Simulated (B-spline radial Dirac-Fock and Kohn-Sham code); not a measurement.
## Hs⁶⁷⁺: scattering cross sections and density moments

System: Hs⁶⁷⁺, 1s2 2s2 2p6 3s2 3p6 3d10 4s2 4p6 4d5 (predicted ground configuration).

Calculated with a radial finite-basis atomic code, using configuration-average Dirac-Fock orbitals.

| Quantity | Value |
| --- | --- |
| Sum of ⟨r⟩ | 5.571 bohr |
| Sum of ⟨r²⟩ | 1.170 bohr² |
| Sum of ⟨1/r⟩ | 926.62 per bohr |
| Langevin diamagnetic susceptibility | -0.926 × 10⁻⁶ cm³/mol |
| Lamb shielding (α²/3)Σ⟨1/r⟩ | 16450 ppm |

Coherent scattering is the Thomson cross section weighted by f₀², without anomalous dispersion; incoherent scattering is Klein-Nishina weighted by S. The Lamb formula is the non-relativistic shielding expression. Electron correlation is left out. A dash stands where the photon energy is too low for the impulse approximation behind that column.

```csv
hν (keV),coherent (b),incoherent (b),incoherent per electron (b)
2,1112,–,–
5,1081,–,–
20,721.6,–,–
30,511.6,6.300,0.154
50,291.4,9.424,0.230
100,109.8,12.52,0.305
500,7.335,10.89,0.266
1000,2.032,8.345,0.204
```

Incoherent scattering overtakes coherent scattering between 100 and 500 keV.
